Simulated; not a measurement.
The numbers below are computed, except where a source is named.
Species: Cf VII. Configuration: [Rn] 5f6.

Code: a radial shooting solver on a logarithmic mesh with Libxc functionals. Model: scalar-relativistic Kohn-Sham, LB94 model potential, spin-polarised, spherical densities, finite nucleus; open shells are filled with parallel spins first (spin-orbit coupling, left out, can overturn this in heavy ions); Fermi nuclear charge, rms radius 5.84 fm (estimated from 0.836 A^(1/3) + 0.57 fm).

Energy parts (Ry):
part                    energy
kinetic             79753.0619
electron-nucleus  -168237.0132
Hartree             23725.2105
(The LB94 potential has no energy functional, so no total or exchange-correlation energy is given.)

Orbitals (lengths in bohr, moments of r in powers of bohr; <r^-3> diverges for s and p1/2; r(90%) holds 90 % of the orbital's charge):
orbital  occ.  eigenvalue (Ry)  r(90%)  <r^-3>   <1/r>
1s down     1        -9994.897  0.0231       -   138.2
1s up       1        -9994.897  0.0231       -   138.2
2s down     1        -1923.019  0.0813       -   32.62
2s up       1        -1923.016  0.0813       -   32.62
2p down     3        -1561.703  0.0807   62810   26.25
2p up       3        -1561.700  0.0807   62810   26.25
3s up       1        -501.1161   0.197       -   11.94
3s down     1        -501.0971   0.197       -   11.94
3p up       3        -402.3155   0.209   15610   10.18
3p down     3        -402.2905   0.209   15610   10.18
3d up       5        -324.5634   0.197    1631   9.371
3d down     5        -324.5473   0.197    1631   9.372
4s up       1        -137.6212   0.413       -   5.223
4s down     1        -137.5656   0.413       -   5.221
4p up       3        -105.5254   0.452    4221   4.516
4p down     3        -105.4886   0.452    4216   4.513
4d up       5        -75.96874   0.478   408.2   4.082
4d down     5        -75.93737   0.478   407.5   4.079
4f up       7        -45.69938   0.483   94.13   3.752
4f down     7        -45.65652   0.483   94.02   3.750
5s up       1        -36.78952   0.827       -   2.427
5s down     1        -36.77924   0.825       -   2.433
5p up       3        -26.44610   0.941    1091   2.068
5p down     3        -26.38911   0.938    1100   2.075
5d up       5        -16.37292    1.10   88.80   1.743
5d down     5        -16.25892    1.10   90.18   1.754
6s up       1        -10.60920    1.73       -   1.091
6s down     1        -10.36813    1.73       -   1.089
6p up       3         -7.81573    2.07   221.3  0.8914
6p down     3         -7.60655    2.09   214.9  0.8814
5f up       6         -7.01071    1.54   12.38   1.285
5f down     0         -6.82441    1.54   12.71   1.296

The highest occupied level is 5f up at -95.386 eV. The electron density at the nucleus is 1.151e+07 e/bohr^3 (large components only).

Time and hardware: the calculation behind this took 0.41 s of wall time on one thread (processor not recorded).
